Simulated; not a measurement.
**Worked example: the barrier**

An elementary step of CH₅BF₂O, singlet (BHF₂ ([F][BH][F]) + CH₄O ([CH3][OH]) → CH₃BF₂O ([CH3][O][B]([F])[F]) + H₂; bonds formed: H2–H5; dative contacts that become bonds: B1–O6; bonds broken: B1–H2, H5–O6). “Start” is the structure reached by relaxing down from the saddle towards the reactants; PBE0-D4/def2-TZVP structures. The saddle:

```xyz
10
angstrom
B -0.7091 0.0537 -0.9894
H 0.3603 -0.1597 -1.8640
F -1.5369 0.9412 -1.5490
F -1.2113 -1.1407 -0.6310
H 0.7275 0.2671 -0.9841
O 0.2077 0.6873 0.0577
C 0.4873 -0.0323 1.2572
H -0.3886 -0.0022 1.9055
H 1.3247 0.4605 1.7496
H 0.7385 -1.0749 1.0475
```

Computed with an electronic-structure code (basis: def2-TZVPP and def2-QZVPP); correlated methods freeze the cores.

Energies in eV:

| quantity | saddle | start |
| --- | --- | --- |
| Hartree–Fock, triple zeta (X = 3) | -9235.58595 | -9237.37180 |
| Hartree–Fock, quadruple zeta (X = 4) | -9236.00817 | -9237.79014 |
| MP2 correlation, X = 3 | -28.62992 | -28.13621 |
| MP2 correlation, X = 4 | -30.99065 | -30.50091 |
| CCSD(T) correlation, X = 3 | -30.15618 | -29.71875 |

(1) Work out the barrier at the basis limit: extrapolate Hartree–Fock as E(X) = E∞ + A exp(−7.88 √X) and the MP2 correlation as E(X) = E∞ + B X^−2.97 (the exponents that Neese and Valeev fitted for def2-TZVPP and QZVPP), then add CCSD(T) − MP2 in triple zeta.

No T1 diagnostic of these runs exceeds 0.013.

## Answers

(1) Each step is linear, so take the differences first (saddle − start): Hartree–Fock 1.78585 (X = 3) and 1.78197 (X = 4); MP2 correlation -0.49371 and -0.48974; CCSD(T) correlation -0.43743.
Two points give E∞ = E(4) + w [E(4) − E(3)], with w = 1/(exp(7.88 (2 − √3)) − 1) = 0.1377 for Hartree–Fock and w = 1/((4/3)^2.97 − 1) = 0.7407 for the correlation.
Hartree–Fock: 1.78197 + 0.1377 × (-0.00388) = 1.7814 eV.
MP2 correlation: -0.48974 + 0.7407 × 0.00397 = -0.4868 eV.
CCSD(T) − MP2: -0.43743 − (-0.49371) = 0.0563 eV.
Sum: 1.7814 + (-0.4868) + 0.0563 = 1.3509 eV, or 31.15 kcal/mol. Plain CCSD(T) in triple zeta gives 1.3484 eV, so the larger basis shifts the result by 0.0025 eV.

The step is the kind of ligand exchange by which a precursor binds to a hydroxyl group, or is hydrolysed, in atomic layer deposition of oxides.

Labels in which every atom is bracketed show which atoms are joined, not bond orders.

For scale, one of the runs: CCSD(T)/def2-TZVPP, 225 basis functions, launched by `dft run in.yaml --threads 4 --pin off --events-out ev --progress --plain --max-ram 9574MiB`. The run took 2.5 min on 4 CPU threads of an Intel Xeon (shared host), with 4.1 GiB of host memory at its peak.
